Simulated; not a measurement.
Harmonic frequencies (cm⁻¹) at PBE0-D4/def2-TZVP from the program: 69, 93, 114, 233, 306, 620, 670, 863, 1182, 1189, 1236, 1484, 1493, 1500, 3007, 3069, 3082, 3952.

Each molecule was computed in one conformer, which needn't be the lowest.

Q: Which molecule is it?
A. `CO[SiH2]`•
B. `[SiH3]O[B]S`•
C. `[CH3][Ge]([F])[SH]`•
D. `C[O][Al][OH]`•

A: D.

Wall times of runs on species here: PBE0-D4/def2-TZVP vibrational analysis (4 runs), 34 s to 1.7 min each. They ran on 2 to 4 threads of Arm Neoverse V1 or Intel Xeon Platinum 8488C (where recorded). Some shared hosts; development build.
